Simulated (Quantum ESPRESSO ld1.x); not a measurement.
All-electron atom: Am XXXVII in [Xe] 4f3 6s2 (not the ground configuration). Method: Dirac Kohn-Sham, PW91, spin-unpolarised, spherical densities, point nucleus; open shells are shared between the two j in proportion to 2j + 1; computed with ld1.x of Quantum ESPRESSO 7.5.

Spin-orbit splittings of the eigenvalues, e(l+1/2) - e(l-1/2), with zeta = 2 splitting/(2l+1) and mean radii in bohr:

shell  occ.  splitting (eV)  zeta (eV)  <r> j=l-1/2  <r> j=l+1/2
2p        6            4494       2996      0.04334      0.05400
3p        6            1054      702.6       0.1310       0.1497
3d       10               ?          ?       0.1289       0.1343
4p        6           314.2      209.5       0.2881       0.3195
4d       10           60.57      24.23       0.3094       0.3181
4f        3           18.03      5.152       0.2916       0.2954
5p        6           112.8      75.21       0.5416       0.5875
5d        0           21.81      8.725       0.5966       0.6087
6p        0           52.08      34.72       0.8880       0.9471

Estimate the 3d splitting.

Answer. 209.5 eV (zeta = 83.82 eV).

The calculation behind this took 0.85 s (wall time) on one thread (processor not recorded).
